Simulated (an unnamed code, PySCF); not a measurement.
System: HS₂, charge 0, multiplicity 2. SMILES: S[S]
Geometry: optimised at B3LYP-D3(BJ)/def2-TZVP (unnamed code).

M06-2X/6-31G* (5d) beside other levels, property by property. Set-up: 6-31G* and kin with 6d, 5d where marked; non-relativistic; atomisation electronic, to ground-state atoms; frozen cores in correlated levels; no dispersion term unless named; each state is the SCF solution reached for its charge and spin; open shells spin-unrestricted; 6-311+G** with 5d, 6d on Na to Ar in the unnamed code; no spin-orbit coupling. Basis-set limits of correlation are two-point, X^-3; Hartree-Fock from the larger set. Ab initio and DFT rows: single points at B3LYP-D3(BJ) geometries (unnamed code), with unscaled harmonic terms from B3LYP/6-31G* at its own minima, enthalpies of formation by atomisation with measured atoms.

Coupled cluster (unnamed code) is a level with limits of its own, used here on species with T1 under 0.025 (0.045 for open shells) and stable references: CCSD(T)/CBS(def2-TZVPPD,def2-QZVPPD).

| property | M06-2X/6-31G* (5d) (PySCF) | HF/6-31G* (unnamed code) | PBE/6-31G* (unnamed code) | B3LYP/6-311+G** (unnamed code) | to compare with |
|---|---|---|---|---|---|
| atomisation energy (kcal/mol) | 154.4 | 85.6 | 163.4 | 153.0 | 163.9 coupled cluster |
| enthalpy of formation at 298 K (kcal/mol) | 33.8 | 102.6 | 24.8 | 35.1 | 24.3 coupled cluster |
| vertical ionisation energy to the triplet (eV) | 9.70 | 8.80 | 9.51 | 9.63 | 9.68 coupled cluster |

As the rows show:
- atomisation energy: M06-2X/6-31G* (5d) lies 9.5 kcal/mol below coupled cluster.
- enthalpy of formation at 298 K: M06-2X/6-31G* (5d) lies 9.5 kcal/mol above coupled cluster.
- vertical ionisation energy to the triplet: M06-2X/6-31G* (5d) lies 0.02 eV above coupled cluster.

The properties are those with a value to compare with, at most eight drawn at random. No case is left out for the size of its miss. Left out are saddle points of the reference geometry, anions that the best level run finds unbound, excited spin states, species near biochemistry, cases with under five habitual levels, runs that failed or whose electronic state is in doubt, and table entries that another table contradicts.
